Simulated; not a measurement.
Reactions of BFGeH6OSi (`[BH2][GeH2][O][SiH2]F`).

Computed with an electronic-structure code on PBE0-D4/def2-TZVP structures; ΔE is electronic, products minus reactants. CBS: MP2 limit from def2 TZ/QZ plus the TZ coupled-cluster correction, frozen cores. This one scheme is used for every species. Double bonds are as drawn, so ΔE can hold a change between cis and trans. DFT in def2-TZVPP. B3LYP here is the variant with VWN-RPA as its local correlation; programs differ in this. def2 core potentials past Kr. For Br, Ge, Sn outer-core shells are correlated without core-valence functions, which leaves a few kJ/mol of doubt a bond. Scalar relativity is left out up to krypton. Each species was taken in one conformer, which may not be the lowest.

| reaction | HF/CBS(def2) (eV) | B3LYP-D4 (eV) | CCSD(T)/CBS(def2) (eV) |
| --- | --- | --- | --- |
| `[BH2][GeH2][O][SiH2]F` + `CCCO` → `BOCCC` + `F[SiH2][O][GeH3]` | -1.78 | -1.78 | -1.71 |
| `[BH2][GeH2][O][SiH2]F` + `C[SiH2]Cl` → `[BH2][GeH2][Cl]` + `C[SiH2]O[SiH2]F` | -0.58 | -0.54 | -0.49 |
| `[BH2][GeH2][O][SiH2]F` + `C=C(C)C` → `C=C(C)[SiH2]F` + `[BH2][GeH2][O]C` | 2.16 | 1.94 | 2.01 |
| `[BH2][GeH2][O][SiH2]F` + `N[SiH2]S` → `N[SiH2]S[SiH2]F` + `[BH2][GeH2][OH]` | 0.84 | 0.55 | 0.54 |
| `[BH2][GeH2][O][SiH2]F` + `CC(=O)Br` → `[BH2][GeH2][Br]` + `CC(=O)O[SiH2]F` | -0.90 | -0.68 | -0.72 |
| `[BH2][GeH2][O][SiH2]F` + CH₃OH → `[BH2][GeH2][OH]` + `CO[SiH2]F` | 0.22 | 0.13 | 0.15 |
| `[BH2][GeH2][O][SiH2]F` + `N[SiH](F)F` → `F[SiH2]N[SiH](F)F` + `[BH2][GeH2][OH]` | 0.70 | 0.55 | 0.54 |
| `[BH2][GeH2][O][SiH2]F` + `C/N=C\F` → `F/C=N/[SiH2]F` + `[BH2][GeH2][O]C` | 1.04 | 0.94 | 1.01 |
| `[BH2][GeH2][O][SiH2]F` + `[CH3][SnH2][Cl]` → `F[SiH2][O][GeH3]` + `B[CH2][SnH2][Cl]` | -0.35 | -0.45 | -0.44 |
| `[BH2][GeH2][O][SiH2]F` + `CO[CH2][AlH][OH]` → `[OH][AlH][CH2]O[SiH2]F` + `[BH2][GeH2][O]C` | 0.36 | 0.27 | 0.29 |

Largest T1 diagnostic: 0.014, for `CC(=O)O[SiH2]F`.

Wall-clock times of runs on species here (6 to 14 atoms): PBE0-D4/def2-TZVPP single point (26 runs), 1.2 to 6.5 s each on 2 to 4 threads, plus one NVIDIA H100 GPU for one of the runs; PBE0-D4/def2-TZVP vibrational analysis (19 runs), 29 s to 4.9 min each on 2 to 4 threads. They ran on various AMD EPYC, Arm Neoverse and Intel Xeon processors (where recorded). Some hosts and some GPUs were shared with other jobs. The program was a development build.
